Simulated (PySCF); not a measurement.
Compound: C3H5As.
InChI=1S/C3H5As/c1-2-3-4/h1H,3-4H2

Torsions of this conformer, `[CH:1]#[C:2][CH2:3][AsH2:4]`: H–As4–C3–C2 -46°, H–As4–C3–C2 46°.

The closed-shell ground state was solved at several levels (PySCF, density fitting, gas phase). The structure is a single PBE0-D3(BJ)/def2-SVP conformer in the gas phase; no vibrational or solvent corrections. The calculation is non-relativistic and has no spin–orbit coupling, an omission that weighs most on arsenic.

```csv
level,basis functions,total energy (Eh),HOMO (eV),LUMO (eV),gap (eV),dipole (D)
HF/pcSseg-2,241,-2350.6975,-9.51,2.37,11.88,0.27
B3LYP/pcJ-1 (pcSseg-1 on As),172,-2352.9444,-6.87,-0.12,6.75,0.28
PBE0/pcSseg-1,117,-2352.4485,-7.11,0.08,7.19,0.20
```

Q: What might wB97X-D/def2-SVPD (138 basis functions) give for the same quantities?

A: Total energy -2352.7808 Eh, HOMO -8.87 eV, LUMO 1.59 eV, gap 10.46 eV, dipole 0.28 D.

Q: Over all these levels, which gives the widest orbital gap and which the narrowest?

A: HF/pcSseg-2 (Hartree–Fock, all exact exchange) has the widest, 11.88 eV, and B3LYP/pcJ-1 (pcSseg-1 on As) (global hybrid, 20 % exact exchange) the narrowest, 6.75 eV. Functional and basis both differ between the two, so the spread mixes both effects. The HOMO need not be the same orbital at Hartree–Fock and at DFT levels.

Q: How far do the dipole and the HOMO energy spread over the levels?

A: The dipole runs from 0.20 to 0.28 D (mean 0.26 D) and the HOMO from -9.51 to -6.87 eV.

The pairwise dispersion term of wB97X-D wasn't added to the energies; at a given geometry it leaves orbitals and properties as they are.

Run times: 4 timed runs behind this (inputs of 9 atoms) needed 7.9 to 35 s of wall time each, on one thread (processor not recorded). Among them: PBE0/pcSseg-1 NMR shielding, 7.9 s; HF/pcSseg-2 NMR shielding, 14 s; TDDFT wB97X-D/def2-SVPD, 35 s. The times give a sense of scale, and aren't a controlled comparison.
